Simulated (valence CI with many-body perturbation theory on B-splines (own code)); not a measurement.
E1 line list for Rg79+

Level of theory: relativistic CI+MBPT: four valence electrons over a frozen Dirac-Fock core [Ar] 3d10, radial functions for each j: 11 s, 11 p, 10 d, 8 f, 5 g, 2 h, with the one-electron correlation potential Σ1 (screened to all orders), the two-electron term Σ2, the three-electron term Σ3, Breit, model QED; selected single and double excitations, second order for the rest, scaled by the run's own slope (own B-spline code, finite nucleus).

The last digits are not significant, and no measured levels were compared; by estimate large intervals hold to a few tenths of a per cent, small ones and those within an open d or f shell to about a per cent. Among the levels kept, up to 620 cm⁻¹ of a level comes from second order outside the variational space, and about a tenth of that is noise between levels of different J, which matters for small intervals. The start configuration was taken from a lighter ion of the sequence.

Lines 201 to 250 of 557 in falling wavelength, among levels below 24172 × 10³ cm⁻¹, chosen from the strongest by gf and those to the six lowest levels. Wavelengths and rates use the calculated energies. Electric multipoles are in the length gauge with retardation, E1 and E2 with the static RPA response of the core. Weak lines are less certain than strong ones. Lines between different terms over intervals too small for the method are left out, as are lines whose strength nearly cancels. Where a level lies close to another of its J and parity, the split of strength between their lines is uncertain. The highest levels of a list are the least certain.

Levels are named by their leading jj configuration (3d3/2^4 stands for four electrons in 3d with j = 3/2), which in mixed levels can hold well under half, so a name can repeat and another be missing. Letters in brackets count levels of one name in rising energy.

```tsv
λ vac (Å)	Upper	Lower	A (s⁻¹)	S (a.u.)
26.62	(4s 4p1/2 4p3/2 4d5/2) J=3 [b]	(4s 4p1/2 4p3/2^2) J=3	1.39e+12	9.07e-02
26.62	(4s 4p1/2 4p3/2 4f5/2) J=2 [d]	(4s 4p1/2 4p3/2 4d3/2) J=1 [d]	2.00e+12	9.29e-02
26.62	(4s 4p1/2 4p3/2 4f5/2) J=1 [c]	(4s 4p1/2 4p3/2 4d3/2) J=0 [b]	1.36e+12	3.81e-02
26.61	(4s 4p1/2 4p3/2 4d5/2) J=2 [a]	(4s 4p1/2 4p3/2^2) J=2 [a]	1.42e+12	6.60e-02
26.60	(4s 4p1/2 4p3/2 4d5/2) J=1 [c]	(4s 4p1/2 4p3/2^2) J=1 [b]	4.78e+11	1.33e-02
26.59	(4s^2 4d3/2 4f5/2) J=2	(4s^2 4d3/2^2) J=2	8.52e+11	3.95e-02
26.58	(4s 4p1/2 4p3/2 4d5/2) J=0	(4s 4p1/2 4p3/2^2) J=1 [b]	2.05e+12	1.90e-02
26.58	(4s^2 4d3/2 4d5/2) J=2	(4s^2 4p3/2 4d3/2) J=2	1.20e+12	5.57e-02
26.58	(4p1/2^2 4p3/2 4d5/2) J=1	(4p1/2^2 4p3/2^2) J=0	1.81e+12	5.04e-02
26.55	(4s 4p1/2 4d5/2^2) J=1 [b]	(4s 4p1/2 4p3/2 4d5/2) J=0	4.51e+11	1.25e-02
26.55	(4s 4p1/2 4d3/2 4d5/2) J=1 [b]	(4s 4p1/2 4p3/2 4d3/2) J=2 [b]	5.80e+11	1.61e-02
26.53	(4s 4p1/2 4d5/2^2) J=1 [b]	(4s 4p1/2 4p3/2 4d5/2) J=1 [c]	1.02e+12	2.82e-02
26.52	(4s^2 4p1/2 4d5/2) J=3	(4s^2 4p1/2 4p3/2) J=2	1.99e+12	1.28e-01
26.51	(4s 4p1/2 4d5/2^2) J=2 [b]	(4s 4p1/2 4p3/2 4d5/2) J=1 [b]	6.22e+11	2.86e-02
26.49	(4s 4p1/2 4d5/2^2) J=4 [b]	(4s 4p1/2 4p3/2 4d5/2) J=4 [c]	8.91e+11	7.35e-02
26.48	(4s 4p1/2 4d3/2 4d5/2) J=2 [a]	(4s 4p1/2 4p3/2 4d3/2) J=2 [a]	1.03e+12	4.71e-02
26.48	(4p1/2^2 4d3/2 4d5/2) J=2	(4p1/2^2 4p3/2 4d3/2) J=2	9.93e+11	4.55e-02
26.47	(4s 4p1/2 4p3/2 4d5/2) J=2 [c]	(4s 4p1/2 4p3/2^2) J=1 [b]	4.11e+11	1.88e-02
26.42	(4s 4p1/2 4d5/2^2) J=3 [a]	(4s 4p1/2 4p3/2 4d5/2) J=2 [b]	5.32e+11	3.39e-02
26.41	(4s 4p1/2 4d3/2 4d5/2) J=2 [a]	(4s 4p1/2 4p3/2 4d3/2) J=1 [a]	5.39e+11	2.45e-02
26.40	(4s 4p1/2 4p3/2 4f5/2) J=1 [b]	(4s 4p1/2 4p3/2 4d3/2) J=1 [c]	8.27e+11	2.25e-02
26.40	(4s 4p1/2^2 4d5/2) J=3	(4s 4p1/2^2 4p3/2) J=2	1.90e+12	1.21e-01
26.38	(4s 4p1/2 4p3/2 4d5/2) J=1 [c]	(4s 4p1/2 4p3/2^2) J=1 [a]	1.84e+12	5.00e-02
26.37	(4s 4p1/2 4p3/2 4d5/2) J=4 [b]	(4s 4p1/2 4p3/2^2) J=3	1.16e+12	9.43e-02
26.37	(4s 4p1/2 4d5/2^2) J=2 [a]	(4s 4p1/2 4p3/2 4d5/2) J=3 [a]	4.85e+11	2.20e-02
26.34	(4s 4p1/2 4p3/2 4f5/2) J=1 [b]	(4s 4p1/2 4p3/2 4d3/2) J=2 [c]	5.20e+11	1.41e-02
26.31	(4s^2 4d5/2^2) J=0	(4s^2 4p3/2 4d5/2) J=1	4.71e+12	4.23e-02
26.31	(4s 4p1/2 4d3/2 4d5/2) J=2 [c]	(4s 4p1/2 4p3/2 4d3/2) J=1 [c]	9.92e+11	4.46e-02
26.30	(4s 4p1/2 4p3/2 4d5/2) J=2 [c]	(4s 4p1/2 4p3/2^2) J=2 [b]	4.11e+11	1.85e-02
26.30	(4s 4p1/2 4d5/2^2) J=3 [a]	(4s 4p1/2 4p3/2 4d5/2) J=4 [b]	2.09e+11	1.31e-02
26.29	(4s^2 4d3/2 4f5/2) J=1	(4s^2 4d3/2^2) J=0	1.33e+12	3.57e-02
26.29	(4s^2 4d3/2 4d5/2) J=1	(4s^2 4p3/2 4d3/2) J=1	1.50e+12	4.05e-02
26.28	(4s^2 4p3/2 4d5/2) J=1	(4s^2 4p3/2^2) J=0	2.30e+12	6.17e-02
26.28	(4s^2 4d3/2 4d5/2) J=1	(4s^2 4p3/2 4d3/2) J=0	5.23e+11	1.41e-02
26.27	(4s^2 4p1/2 4d5/2) J=2	(4s^2 4p1/2 4p3/2) J=1	2.11e+12	9.43e-02
26.25	(4s 4p1/2 4p3/2 4d5/2) J=2 [b]	(4s 4p1/2 4p3/2^2) J=3	4.21e+11	1.88e-02
26.25	(4s 4p1/2 4p3/2 4d5/2) J=2 [c]	(4s 4p1/2 4p3/2^2) J=1 [a]	1.30e+12	5.79e-02
26.25	(4s 4p1/2 4d3/2 4d5/2) J=3 [d]	(4s 4p1/2 4p3/2 4d3/2) J=2 [c]	1.58e+12	9.84e-02
26.22	(4s 4p1/2 4d3/2 4d5/2) J=1 [a]	(4s 4p1/2 4p3/2 4d3/2) J=0 [a]	8.88e+11	2.37e-02
26.21	(4s 4p1/2 4p3/2 4d5/2) J=2 [d]	(4s 4p1/2 4p3/2^2) J=1 [b]	2.37e+12	1.05e-01
26.21	(4s 4p1/2 4p3/2 4d5/2) J=3 [d]	(4s 4p1/2 4p3/2^2) J=2 [b]	3.24e+12	2.01e-01
26.19	(4s 4p1/2 4p3/2 4f7/2) J=3 [a]	(4s 4p1/2 4p3/2 4d3/2) J=2 [d]	5.29e+11	3.28e-02
26.19	(4s 4p1/2 4d3/2 4d5/2) J=1 [a]	(4s 4p1/2 4p3/2 4d3/2) J=1 [a]	1.15e+12	3.05e-02
26.17	(4p1/2^2 4p3/2 4d5/2) J=3	(4p1/2^2 4p3/2^2) J=2	3.20e+12	1.98e-01
26.14	(4s 4p1/2 4p3/2 4d5/2) J=1 [b]	(4s 4p1/2 4p3/2^2) J=0	1.27e+12	3.37e-02
26.13	(4s 4p1/2 4d5/2^2) J=3 [b]	(4s 4p1/2 4p3/2 4d5/2) J=3 [c]	8.46e+11	5.21e-02
26.13	(4s^2 4p3/2 4f5/2) J=1	(4s^2 4p3/2 4d3/2) J=0	1.31e+12	3.46e-02
26.11	(4s^2 4p3/2 4f5/2) J=2	(4s^2 4p3/2 4d3/2) J=1	2.24e+12	9.85e-02
26.09	(4s 4p1/2 4d3/2 4d5/2) J=2 [c]	(4s 4p1/2 4p3/2 4d3/2) J=1 [b]	1.06e+12	4.66e-02
26.09	(4s^2 4p3/2 4f5/2) J=3	(4s^2 4p3/2 4d3/2) J=2	2.87e+12	1.76e-01
```

The run behind this took 2.2 min (wall time) on one thread of AMD EPYC 7R43 (Zen 3). The host was shared with other jobs.
